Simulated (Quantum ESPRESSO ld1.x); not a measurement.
Species: Ga XXVI. Configuration: [He] 2s2 2p2. Method: Dirac Kohn-Sham, PW91, spin-unpolarised, spherical densities, point nucleus; open shells fill j = l - 1/2 first; computed with ld1.x of Quantum ESPRESSO 7.5.

Unscreened Slater integrals over Kohn-Sham orbitals (cm^-1). Large and small components are both included. Empty in this configuration: 2p3/2, 3p1/2, 3p3/2, 3s1/2.

| integral | value |
|---|---|
| F0(3p3/2,3p3/2) | 429690 |
| F2(3p3/2,3p3/2) | 215680 |
| F0(3p3/2,3p1/2) | 431710 |
| G2(3p3/2,3p1/2) | 216150 |
| F0(3p3/2,3s1/2) | 419010 |
| G1(3p3/2,3s1/2) | 267220 |
| F0(3p3/2,2p3/2) | 564890 |
| F2(3p3/2,2p3/2) | 150320 |
| G0(3p3/2,2p3/2) | 59187 |
| G2(3p3/2,2p3/2) | 66111 |
| F0(3p3/2,2p1/2) | 566850 |
| G2(3p3/2,2p1/2) | 65711 |
| F0(3p1/2,3p1/2) | 433780 |
| F0(3p1/2,3s1/2) | 420800 |
| G1(3p1/2,3s1/2) | 266370 |
| F0(3p1/2,2p3/2) | 569370 |
| G2(3p1/2,2p3/2) | 65702 |
| F0(3p1/2,2p1/2) | 571370 |
| G0(3p1/2,2p1/2) | 60439 |
| F0(3s1/2,3s1/2) | 410430 |
| F0(3s1/2,2p3/2) | 536030 |
| G1(3s1/2,2p3/2) | 57103 |
| F0(3s1/2,2p1/2) | 537560 |
| G1(3s1/2,2p1/2) | 57402 |
| F0(2p3/2,2p3/2) | 1130200 |
| F2(2p3/2,2p3/2) | 541690 |
| F0(2p3/2,2p1/2) | 1140000 |
| G2(2p3/2,2p1/2) | 540160 |
| F0(2p1/2,2p1/2) | 1150200 |

Cost: the run behind this needed 1.1 s (wall time) on one thread (processor not recorded).
